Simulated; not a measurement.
The rutherfordium ion Rf7+, 97 electrons, occupied as [Hg] 5f11 6p5.5 7s0.5 (fractional occupations, a model configuration).

All-electron calculation, Dirac Kohn-Sham, exchange-only B88, spin-unpolarised, spherical densities, finite nucleus; open shells fill j = l - 1/2 first; Fermi nuclear charge, rms radius 5.95 fm (estimated from 0.836 A^(1/3) + 0.57 fm). Program: a radial shooting solver on a logarithmic mesh with Libxc functionals.

Energy parts (hartree):
part                    energy
total              -38696.2038
kinetic             51348.9451
electron-nucleus  -103209.1441
Hartree             13761.5380
exchange             -597.5429

Orbitals (lengths in bohr, moments of r in powers of bohr; r(max) is where P^2 peaks; r(90%) holds 90 % of the orbital's charge):
orbital	occ.	eigenvalue (hartree)	<1/r>	r(max)	r(90%)	small-component weight
1s1/2	2	-5778.389	155.8	0.006357	0.0212	1.71e-01
2s1/2	2	-1136.804	40.68	0.03978	0.0741	4.13e-02
2p1/2	2	-1103.423	40.87	0.02712	0.0632	4.17e-02
2p3/2	4	-839.0898	26.31	0.03777	0.0792	3.32e-02
3s1/2	2	-300.6765	14.53	0.1133	0.180	1.44e-02
3p1/2	2	-284.8283	14.49	0.1039	0.172	1.44e-02
3p3/2	4	-222.0117	10.61	0.1247	0.202	1.19e-02
3d3/2	4	-197.1319	10.51	0.09486	0.179	1.18e-02
3d5/2	6	-185.4635	9.848	0.1002	0.187	1.12e-02
4s1/2	2	-84.74889	6.224	0.2510	0.374	5.49e-03
4p1/2	2	-77.22745	6.127	0.2457	0.374	5.40e-03
4p3/2	4	-59.87090	4.803	0.2845	0.429	4.42e-03
4d3/2	4	-48.05717	4.633	0.2708	0.429	4.20e-03
4d5/2	6	-45.05379	4.397	0.2812	0.444	3.98e-03
4f5/2	6	-29.49422	4.170	0.2328	0.432	3.64e-03
4f7/2	8	-28.64037	4.081	0.2373	0.440	3.55e-03
5s1/2	2	-23.00595	2.851	0.5062	0.740	1.97e-03
5p1/2	2	-19.80163	2.743	0.5141	0.763	1.87e-03
5p3/2	4	-15.11639	2.234	0.5895	0.879	1.49e-03
5d3/2	4	-10.41776	2.024	0.6177	0.964	1.27e-03
5d5/2	6	-9.72408	1.929	0.6404	1.00	1.19e-03
6s1/2	2	-6.32166	1.252	1.028	1.54	5.50e-04
6p1/2	2	-5.24403	1.151	1.091	1.67	4.76e-04
5f5/2	6	-4.36701	1.519	0.7213	1.30	7.75e-04
6p3/2	3.5	-4.30063	0.9527	1.268	1.93	3.58e-04
5f7/2	5	-4.24102	1.483	0.7350	1.33	7.46e-04
7s1/2	0.5	-2.61773	0.5973	2.119	3.05	1.64e-04

The highest occupied level is 7s1/2 at -71.232 eV. The electron density at the nucleus is 1.72e+07 e/bohr^3. Summed over all electrons, <r^2> = 36.99 bohr^2, which gives a Langevin (diamagnetic) susceptibility term of -29.3 x 10^-6 cm^3/mol.

The calculation behind this needed 0.19 s (wall time) on one thread (processor not recorded).
